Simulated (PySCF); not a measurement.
B(H)3(SH2) (BH5S), SMILES B.S (of its parts, which are bonded in the computed structure), neutral, multiplicity 1. Atoms are numbered in the order given.

```xyz
7

B     -1.3624     0.0393     0.0000
H     -1.6250    -0.5664     1.0108
H     -1.6250    -0.5664    -1.0108
H     -1.6258     1.2126     0.0000
S      0.6068    -0.1096     0.0000
H      0.9899     0.7389     0.9721
H      0.9899     0.7389    -0.9721
```

Geometry optimised at PBE0-D3(BJ)/def2-TZVP.

These are PBE0/def2-TZVPD in PySCF values and carry that method's errors.

Mulliken values depend strongly on the basis, most of all with diffuse functions as here. ESP charges are fitted to the potential on shells at 1.4 to 2.0 van der Waals radii. Atomic charges (e):

| atom | meta-Löwdin | ESP fit | Mulliken |
|---|---|---|---|
| B1 | -0.52 | 0.05 | -0.27 |
| H2 | 0.01 | -0.09 | 0.00 |
| H3 | 0.01 | -0.09 | 0.00 |
| H4 | 0.00 | -0.15 | -0.01 |
| S5 | 0.28 | -0.09 | -0.23 |
| H6 | 0.11 | 0.18 | 0.25 |
| H7 | 0.11 | 0.18 | 0.25 |
